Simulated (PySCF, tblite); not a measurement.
Isomers of C4H12N2Si2. All values are computed: GFN2-xTB (tblite) harmonic vibrations without scaling, gas phase. Errors from tens to a few hundred cm⁻¹ against measured bands are possible. Modes of hydrogen on silicon can be 10 to 20 % off. One conformer each.

Electronic energies: PBE0/pcSseg-1 single points on the GFN2-xTB geometries (PySCF, gas phase).

| SMILES | electronic energy, lowest = 0 (kcal/mol) |
| --- | --- |
| C[Si](C)(CC#N)[SiH2]N | 0.0 |
| N#C[SiH2]CNCC[SiH3] | 45.6 |
| C=C[Si@@H]1N(C)C[Si@@H]1N | 25.6 |
| C[SiH2]NCC[SiH2]C#N | 18.0 |
| CN(C)[Si@@](C)([SiH3])C#N | 17.8 |

**Question.** How do GFN2-xTB zero-point energies change the relative energies?

**Answer.** 
```
                   SMILES  ZPE (kcal/mol)  of it from modes above 1550 cm⁻¹  electronic (kcal/mol)  with ZPE, lowest = 0 (kcal/mol)  lowest mode (cm⁻¹)  rings
    C[Si](C)(CC#N)[SiH2]N            95.1                              54.1                    0.0                              0.0                  34      0
CN(C)[Si@@](C)([SiH3])C#N            94.5                              51.4                   17.8                             17.2                  36      0
      C[SiH2]NCC[SiH2]C#N            93.4                              50.7                   18.0                             16.3                  32      0
C=C[Si@@H]1N(C)C[Si@@H]1N            96.1                              52.3                   25.6                             26.6                  41      1
      N#C[SiH2]CNCC[SiH3]            92.5                              49.4                   45.6                             43.0                  32      0
```

The zero-point energies span 3.6 kcal/mol, from `N#C[SiH2]CNCC[SiH3]` to `C=C[Si@@H]1N(C)C[Si@@H]1N`. The lowest isomer stays, but the order above it changes.

**Question.** And how do the electronic energies of GFN2-xTB itself compare?

**Answer.** `C[Si](C)(CC#N)[SiH2]N` 2.5; `CN(C)[Si@@](C)([SiH3])C#N` 5.5; `C[SiH2]NCC[SiH2]C#N` 0.0; `C=C[Si@@H]1N(C)C[Si@@H]1N` 3.7; `N#C[SiH2]CNCC[SiH3]` 19.1 kcal/mol, lowest = 0. Against the energies above, taken from the same isomer `C[Si](C)(CC#N)[SiH2]N`, the largest difference is 29.0 kcal/mol.

**Question.** What do entropy and thermal enthalpy add at 298.15 K and 1 bar (rigid rotor, harmonic oscillator, one conformer each)?

**Answer.** 
| SMILES | point group | symmetry number | S (cal/(mol K)) | H − H(0) (kcal/mol) | ZPE + H − H(0) − TS (kcal/mol) |
| --- | --- | --- | --- | --- | --- |
| C[Si](C)(CC#N)[SiH2]N | C1 | 1 | 115.4 | 9.11 | 69.8 |
| CN(C)[Si@@](C)([SiH3])C#N | C1 | 1 | 115.6 | 9.13 | 69.2 |
| C[SiH2]NCC[SiH2]C#N | C1 | 1 | 113.9 | 8.60 | 68.1 |
| C=C[Si@@H]1N(C)C[Si@@H]1N | C1 | 1 | 108.9 | 8.33 | 72.0 |
| N#C[SiH2]CNCC[SiH3] | C1 | 1 | 111.6 | 8.30 | 67.5 |

Wall time of the runs with 20 atoms in the input: PBE0/pcSseg-1 NMR shielding in PySCF (5 runs), 40 to 76 s each. They ran on one thread of various Arm Neoverse processors. The hosts were shared, so the times are rough.
